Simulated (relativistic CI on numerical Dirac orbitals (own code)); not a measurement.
**Calculated levels, Bh78+**

Method of calculation: Dirac-Coulomb-Breit CI, separate exchange-only KLI orbitals for each configuration, model QED (radiative potential, 1s self-energy scaled to tabulated hydrogen-like ionisation energies), unscaled Slater integrals (own radial code, finite nucleus).

CI space (outside the closed core [Ar]): 3d10.4s, 3d10.4p, 3d10.4d, 3d10.4f, 3d10.5s, 3d10.5p, 3d10.5d, 3d10.5f, 3d10.5g, 3d9.4s2, 3d9.4p2, 3d8.4s.4p2, 3d10.6s, 3d9.4p.4d, 3d9.4s.4p, 3d10.6p. Levels of other configurations are missing.

The lowest level is 3d10.4s 2S_1/2, with 100 % of that term; Hund's rules for 3d10.4s give 2S with J = 1/2, in agreement.

```
No.  Configuration  Term    J   E (eV)    %  Next component (%)            jj configuration (%)
  1        3d10.4s    2S  1/2     0.00  100                                            4s (100)
  2        3d10.4p   2P°  1/2   193.17  100                                         4p1/2 (100)
  3        3d10.4p   2P°  3/2   942.67  100                                         4p3/2 (100)
  4        3d10.4d    2D  3/2  1209.55  100                                         4d3/2 (100)
  5        3d10.4d    2D  5/2  1350.17  100                                         4d5/2 (100)
  6        3d10.4f   2F°  5/2  1622.33  100                                         4f5/2 (100)
  7        3d10.4f   2F°  7/2  1667.06  100                                         4f7/2 (100)
  8        3d10.5s    2S  1/2  2848.92  100                                            5s (100)
  9        3d10.5p   2P°  1/2  2943.51  100                                         5p1/2 (100)
 10        3d10.5p   2P°  3/2  3301.53  100                                         5p3/2 (100)
 11        3d10.5d    2D  3/2  3431.15  100                                         5d3/2 (100)
 12        3d10.5d    2D  5/2  3500.71  100                                         5d5/2 (100)
 13        3d10.5f   2F°  5/2  3623.26  100                                         5f5/2 (100)
 14        3d9.4s2    2D  5/2  3634.94  100                                       3d5/2^5 (100)
 15        3d10.5f   2F°  7/2  3647.91  100                                         5f7/2 (100)
 16        3d10.5g    2G  7/2  3715.99  100                                         5g7/2 (100)
 17        3d10.5g    2G  9/2  3727.43  100                                         5g9/2 (100)
 18      3d9.4s.4p   4D°  5/2  3803.96   29              28 4P°          3d5/2^5 4s 4p1/2 (100)
 19      3d9.4s.4p   2F°  7/2  3817.92   42              35 4F°          3d5/2^5 4s 4p1/2 (100)
 20      3d9.4s.4p   2F°  5/2  3819.39   37              28 2D°          3d5/2^5 4s 4p1/2 (100)
 21      3d9.4s.4p   2P°  3/2  3820.87   39              31 2D°          3d5/2^5 4s 4p1/2 (100)
 22        3d9.4s2    2D  3/2  4017.57  100                               3d3/2^3 3d5/2^6 (100)
 23        3d9.4p2    2D  5/2  4021.30   37               18 4D           3d5/2^5 4p1/2^2 (100)
 24      3d9.4s.4p   4F°  3/2  4186.94   64              17 2D°  3d3/2^3 3d5/2^6 4s 4p1/2 (100)
 25      3d9.4s.4p   2F°  5/2  4200.79   40              34 4F°  3d3/2^3 3d5/2^6 4s 4p1/2 (100)
 26      3d9.4s.4p   2P°  3/2  4204.79   29              27 2D°  3d3/2^3 3d5/2^6 4s 4p1/2 (100)
 27      3d9.4s.4p   4D°  1/2  4206.28   52              42 2P°  3d3/2^3 3d5/2^6 4s 4p1/2 (100)
 28        3d10.6s    2S  1/2  4279.05  100                                            6s (100)
 29        3d10.6p   2P°  1/2  4331.68  100                                         6p1/2 (100)
 30        3d9.4p2    2D  3/2  4406.08   43               32 4F   3d3/2^3 3d5/2^6 4p1/2^2 (100)
```

Energies count from the lowest computed level; ° marks odd parity. Filled j subshells are mostly left out of the jj labels.

The mean weight of the leading LS term, summed over parents, in these 30 levels is 80 %, and that of the leading jj configuration (from the same eigenvectors) 100 %, so jj coupling describes them better and the LS labels are nominal.

At this charge energies of transitions that change n are usually good to better than 1 %, and those within a shell (Δn = 0) to a few per cent.

LS names give the leading component of a level, which can be under half, so a name can repeat, a term be missing and a line seem to break the LS rules.

The run behind this took 1.3 s (wall time) on one thread (processor not recorded).
